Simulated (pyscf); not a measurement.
PySCF, gas phase, ωB97X-D3(BJ)/def2-SVP geometries.

Task: For `[SiH3][Cl]` + `[Cl][Bi]=[Se]` -> `[SiH3][Se][Bi]([Cl])[Cl]`, an addition across a multiple bond or ene-type step (singlet surface; Cl–Si broken, Bi–Cl, Se–Si formed), PBE/def2-TZVP gives ΔE‡ = 36.4 kJ/mol and ΔE = -80.4 kJ/mol (zero: the separated reactants). In which direction and how far do B3LYP-D3(BJ)/def2-TZVP, PBE0-D3(BJ)/def2-TZVP, ωB97M-D3(BJ)/def2-TZVP move these?

Result: B3LYP-D3(BJ): ΔE‡ = 34.8 kJ/mol, ΔE = -97.1 kJ/mol; PBE0-D3(BJ): ΔE‡ = 21.8 kJ/mol, ΔE = -107.3 kJ/mol; ωB97M-D3(BJ): ΔE‡ = 38.0 kJ/mol, ΔE = -98.2 kJ/mol. PBE's barrier lies among them. Its reaction energy lies over all of them, by 16.8 to 26.9 kJ/mol. On the reactant side the descent ends in an adduct with a Bi–Cl contact, 38.0 kJ/mol under the separated species and 40.7 kJ/mol under the saddle at ωB97X-D3(BJ)/def2-TZVP. What is counted as formed (Bi–Cl) is already present as a longer contact in the reactant adduct; forming that adduct is a step of its own. At ωB97X-D3(BJ)/def2-TZVP the barrier from the zero used here is 2.6 kJ/mol. This is the saddle that the search found; another between the same sides may lie lower. Elements up to Kr have no core potential and no relativistic terms here. Elements past Kr carry the def2 core potentials, without spin-orbit coupling.
